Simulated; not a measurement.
Question: All-electron atom: Es XXXVII in [Kr] 4d10 4f14 5s2 5p1. Method: non-relativistic Kohn-Sham, TPSS, spin-polarised, spherical densities, point nucleus; open shells are filled with parallel spins first (spin-orbit coupling, left out, can overturn this in heavy ions); meta-GGA in the generalised Kohn-Sham scheme; relativity is left out, which matters for an element this heavy; computed with a radial shooting solver on a logarithmic mesh with Libxc functionals. Some entries of the table are withheld. Estimate them.

orbital,occ.,eigenvalue (eV),<1/r> (bohr^-1)
1s up,1,-118218.7,98.46
1s down,1,-118218.3,98.46
2s up,1,-21761.17,23.43
2s down,1,-21761.03,23.43
2p up,3,-21140.67,23.47
2p down,3,-21140.38,23.47
3s up,1,-6448.148,9.308
3s down,1,-6447.956,9.308
3p up,3,-6141.131,9.275
3p down,3,-6140.862,9.275
3d up,5,-5570.944,9.233
3d down,5,-5570.668,9.233
4s up,1,-2478.573,4.334
4s down,1,-2478.103,4.335
4p up,3,-2332.140,4.266
4p down,3,-2331.614,4.267
4d up,5,-2059.711,4.138
4d down,5,-2059.149,4.139
4f up,7,-1682.259,3.948
4f down,7,-1681.715,3.950
5s up,1,-1273.397,2.318
5s down,1,-1269.065,2.320
5p up,1,(1),2.265
5p down,0,(2),2.266

Answer: 
(1) 5p up eigenvalue (eV): -1207.007
(2) 5p down eigenvalue (eV): -1202.755

The run behind this took 0.22 s on one thread (processor not recorded).
